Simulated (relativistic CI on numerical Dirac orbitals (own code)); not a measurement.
## The 39-electron sequence from Es⁶⁰⁺ to Lr⁶⁴⁺

Calculated at this level of theory: Dirac-Coulomb-Breit CI, orbitals from a KLI potential per configuration, model QED, unscaled Slater integrals (own radial code, finite nucleus).

Configuration list (outside the closed core [Ar] 3d10): 4s2 4p6 4d3, 4s2 4p6 4d 5s2, 4s2 4p6 4d2 5s, 4s2 4p5 4d4, 4s2 4p6 4d2 4f, 4s2 4p6 4d 4f2, 4s 4p6 4d4. Levels of other configurations are missing.

Energies above each ion's lowest level, in eV. Levels are followed by their leading LS label, which can pass from one level to another where the coupling changes.

```csv
Ion,4s2 4p6 4d3 2D_3/2,4s2 4p6 4d3 4F_5/2,4s2 4p6 4d3 4P_3/2,4s2 4p6 4d3 4P_1/2,4s2 4p6 4d3 2H_9/2,4s2 4p6 4d3 2G_7/2,4s2 4p6 4d3 2D_5/2
Es⁶⁰⁺,0,80.454,83.668,87.077,87.113,87.27,101.87
Fm⁶¹⁺,?,?,?,?,?,?,?
Md⁶²⁺,0,89.504,92.79,96.303,96.305,96.514,111.58
No⁶³⁺,0,94.303,97.625,101.19,101.17,101.41,116.71
Lr⁶⁴⁺,0,99.29,102.65,106.27,106.23,106.49,122.03
```

Fill in the row of Fm⁶¹⁺.

4s2 4p6 4d3 2D_3/2 0, 4s2 4p6 4d3 4F_5/2 84.89, 4s2 4p6 4d3 4P_3/2 88.139, 4s2 4p6 4d3 4P_1/2 91.6, 4s2 4p6 4d3 2H_9/2 91.62, 4s2 4p6 4d3 2G_7/2 91.803, 4s2 4p6 4d3 2D_5/2 106.64 (eV).

The lowest level keeps the configuration 4s2 4p6 4d3 and J = 3/2 throughout.

Cost: 5 timed runs behind this needed 0.26 to 0.29 s of wall time each (median 0.28 s), on one thread (processor not recorded).
